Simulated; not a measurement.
Reactions of `CC(O)CCO`.

Isolated molecules relaxed with PBE0-D4/def2-TZVP; ΔE leaves out vibrations. CCSD(T)/CBS is the MP2 limit (def2-TZVPP, def2-QZVPP) plus CCSD(T) − MP2 in def2-TZVPP, frozen cores. This one scheme is used for every species. Triplets are unrestricted, without spin–orbit coupling. Each species was taken in one conformer, which may not be the lowest.

(1) Order these by ΔE at CCSD(T)/CBS, lowest first. (Estimate.)
A. `CC(O)CCO` + H₂ → `CCCCO` + H₂O
B. `CC(O)CCO` + `O[SiH3]` → `OCCO[SiH3]` + `CCO`
C. `CC(O)CCO` + `BN` → `BNC(C)O` + `CCO`
D. `CC(O)CCO` + H₂ → `CCC(C)O` + H₂O
E. `CC(O)CCO` → `COCCOC`
F. `CC(O)CCO` + CH₄ → `CCCC(C)O` + H₂O
G. `CC(O)CCO` → `[CH2]` (triplet) + `CC(O)CO`
H. `CC(O)CCO` → `[CH2]` (triplet) + `OCCCO`

Largest T1 diagnostic: 0.012, for `BN`.

Answers

(1) D (-1.02 eV), A (-0.85 eV), F (-0.31 eV), C (+0.13 eV), B (+0.65 eV), E (+1.17 eV), G (+4.54 eV), H (+4.81 eV).

Wall-clock times of runs on species here: PBE0-D4/def2-TZVP vibrational analysis (12 runs), 0.15 s to 3.7 min each. They ran on 2 to 4 threads of various AMD EPYC, Arm Neoverse and Intel Xeon processors (where recorded), plus one NVIDIA H100 GPU for one of the runs. Some shared hosts and GPUs; development build.
